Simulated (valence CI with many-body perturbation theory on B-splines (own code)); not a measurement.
Values are calculated unless marked as measured or tabulated.
## Run record, Es⁷⁸⁺

Level of theory: configuration interaction combined with many-body perturbation theory (CI+MBPT): three valence electrons over a frozen Dirac-Fock core [Ar], a basis of 6 s, 6 p, 5 d, 5 f, 1 g functions for each j, with the one-electron correlation potential Σ1 (screened to all orders), the two-electron term Σ2, the three-electron term Σ3, Breit, model QED; selected single and double excitations, second order for the rest, scaled by the run's own slope (own B-spline code, finite nucleus).

Command, and the settings that its task file holds:

```sh
python run_cv.py task.json out
```

```
atom Es  Z=99  mass_number=252  rms_radius_fm=5.8505
core [Ar]
valence 3d3
avg = 1
basis = S
breit = 1
cap = 10000
capref = 1200
cscale = 1
de = 0.0
dress = 0
eps = 2e-08
extrap = 1
h = 0.27
hh = 1
l2 = 3
lcore = 6
maxit = 60
n2 = 5
natural = 1
nlev = 20
nno = [3, 3, 3, 3, 1]
nroot = 26
nsp = [3, 3, 2, 2, 0]
pt2 = 1
qed = 1
rpa = 1
s1 = 1
s2 = 1
s3 = 1
screen = 1
tol = 0.03
whole = 1
```

It took 13 s on 1 thread of Arm Neoverse V2, on a shared host.

Log. The first blocks belong to the next ion, which gives the ionisation energy. Fields: 2J, parity (1 odd), roots, reference size, generating configurations, candidates as configurations/state functions, variational space P, stored matrix elements, Davidson steps; e2 is the range of second-order energies in hartree. The first line gives the box (bohr), its intervals, the orbitals and the steps of their self-consistent field. Window is the range of levels sought, series limit the energy at which the first omitted orbital would enter, core excitation an estimate of the first excitation out of the core, left out the lowest levels not solved, and shifts from estimates the range by which levels moved from their first estimate, all in cm⁻¹.

```
rmax 1.5 intervals 54 orbitals 40 references ['3d3', '3d2 4s', '3d2 4p'] scf 2 t 0.6
2J=4 par=0 roots 2 ref 42 generators 2 cand 293/293 P 318/318 nnz 0 it 0
2J=4 par=0 roots 2 ref 42 generators 2 cand 17/17 P 331/331 nnz 0 it 0
   second order: generators 3 cand 4/4 e2 -0.00000 -0.00000
2J=0 par=0 roots 2 ref 17 generators 2 cand 108/108 P 122/122 nnz 0 it 0
2J=0 par=0 roots 2 ref 17 generators 2 cand 3/3 P 123/123 nnz 0 it 0
   second order: generators 2 cand 2/2 e2 -0.00000 -0.00000
reference levels 431, estimated 7, window 2661802 1/cm; series limit 56177459, core excitation 3475049
2J=3 par=0 roots 2 ref 31 generators 2 cand 347/849 P 608/1499 nnz 0 it 1
2J=3 par=0 roots 2 ref 31 generators 3 cand 203/450 P 687/1705 nnz 0 it 2
   second order: generators 4 cand 124/244 e2 -0.00000 -0.00000
2J=5 par=0 roots 2 ref 33 generators 2 cand 383/1024 P 585/1680 nnz 0 it 1
2J=5 par=0 roots 2 ref 33 generators 3 cand 232/587 P 694/1996 nnz 0 it 2
   second order: generators 3 cand 123/271 e2 -0.00000 -0.00000
2J=9 par=0 roots 1 ref 18 generators 1 cand 291/699 P 479/1209 nnz 0 it 0
2J=9 par=0 roots 1 ref 18 generators 2 cand 186/406 P 552/1377 nnz 0 it 2
   second order: generators 2 cand 113/238 e2 -0.00000 -0.00000
2J=7 par=0 roots 1 ref 25 generators 2 cand 353/998 P 556/1533 nnz 0 it 1
2J=7 par=0 roots 1 ref 25 generators 2 cand 212/548 P 652/1827 nnz 0 it 2
   second order: generators 2 cand 116/254 e2 -0.00000 -0.00000
2J=1 par=0 roots 1 ref 19 generators 1 cand 281/428 P 547/880 nnz 0 it 0
2J=1 par=0 roots 1 ref 19 generators 2 cand 173/247 P 611/990 nnz 0 it 0
   second order: generators 2 cand 109/137 e2 -0.00000 -0.00000
left out: unestimated 4550878, estimated none, shifts from estimates -0 to 1
operators 0.9
```

The Davidson iterations converged. The settings are bad on purpose, so the numbers may not be properties of the ion.

The last digits are not significant, and no measured levels were compared; by estimate large intervals hold to a few tenths of a per cent, small ones and those within an open d or f shell to about a per cent. Only levels of the ground parity were solved; by the run's estimate the other parity begins above the list, which can be wrong where configurations are misplaced.

| Property | Result |
| --- | --- |
| Valence energy | -1191.494 hartree |
| Ionisation energy | 10596 eV (NIST: 10590 ± 120 eV (theoretical)) |
| Reference configurations for the orbitals | 3d3, 3d2 4s, 3d2 4p |
| Radial orbitals | 40 |
| Box radius | 1.451 bohr |
| Largest variational space | 1996 |
| Lowest levels | (3d3/2^3) J=3/2 0.00, (3d3/2^2 3d5/2) J=5/2 [a] 276.72, (3d3/2^2 3d5/2) J=3/2 285.32, (3d3/2^2 3d5/2) J=9/2 288.46, (3d3/2^2 3d5/2) J=7/2 290.73, (3d3/2^2 3d5/2) J=1/2 293.09, (3d3/2^2 3d5/2) J=5/2 [b] 330.02 eV |

Levels are named by their leading jj configuration (3d3/2^4 stands for four electrons in 3d with j = 3/2), which in mixed levels can hold well under half, so a name can repeat and another be missing. Letters in brackets count levels of one name in rising energy.
